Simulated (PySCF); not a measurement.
A side-by-side comparison of computed properties.

First species: 1-chloro-4-fluorobenzene, C₆H₄ClF.
InChI=1S/C6H4ClF/c7-5-1-3-6(8)4-2-5/h1-4H

Second species: C2H5FPSi (charge +1).
SMILES with atom numbers: `[F:1][C:2]1=[C:3]([SiH3:4])[PH2+:5]1` (hydrogens: H6, H7, H8 on Si4; H9, H10 on P5)

Levels: CAM-B3LYP/def2-SVPD for HOMO energy, LUMO energy, HOMO–LUMO gap, static isotropic polarisability and electronic spatial extent ⟨r²⟩ about the centre of nuclear charge; TDDFT CAM-B3LYP/def2-SVPD for lowest singlet excitation; TDA CAM-B3LYP/def2-SVPD for lowest triplet excitation (Tamm–Dancoff); GFN2-xTB for rotational constant A and rotational constant C. Geometries: GFN2-xTB. All species are isolated and taken at one optimised geometry, non-relativistic unless stated; the electronic structure was computed with PySCF and density fitting.

Q: Which of the two has the higher LUMO energy, and by how much?

A: The first: 0.14 eV against -6.21 eV, a difference of 6.35 eV.

Q: Which has the higher HOMO energy?

A: The first: -8.42 eV against -15.34 eV, a difference of 6.92 eV.

Q: Which has the higher rotational constant A?

A: The first: 5.711 GHz against 4.192 GHz, a difference of 1.519 GHz.

Q: Which of the two has the higher ⟨r²⟩, and by how much?

A: The first: 1229 bohr² against 819 bohr², a difference of 410 bohr².

Q: Which has the higher rotational constant C?

A: The second: 1.315 GHz against 0.824 GHz, a difference of 0.491 GHz.

Q: Which has the higher static isotropic polarisability?

A: The first: 80.9 au against 70.0 au, a difference of 10.9 au.

Q: Which has the higher HOMO–LUMO gap?

A: The second: 9.13 eV against 8.56 eV, a difference of 0.57 eV.

Q: Which has the higher S1 energy?

A: The first: 5.24 eV against 5.10 eV, a difference of 0.14 eV.

On the first: S1 lies 3.32 eV below the HOMO–LUMO gap; its leading configuration is HOMO→LUMO, weight 0.78. The polarisability is 11.99 Å³ as a volume (1 au = 0.148185 Å³), or 1.23 au for each of the 66 electrons.

On the second: The polarisability is 10.37 Å³ as a volume (1 au = 0.148185 Å³), or 1.30 au for each of the 54 electrons. The principal polarisabilities are 52.8, 69.4 and 87.9 au; their mean is the isotropic value.

Timing: of two timed runs behind this (TDDFT CAM-B3LYP/def2-SVPD; inputs of 10 to 12 atoms), the shorter took 15 s of wall time and the longer 38 s, on one thread of Arm Neoverse V1 (where recorded). Some hosts were shared with other jobs.
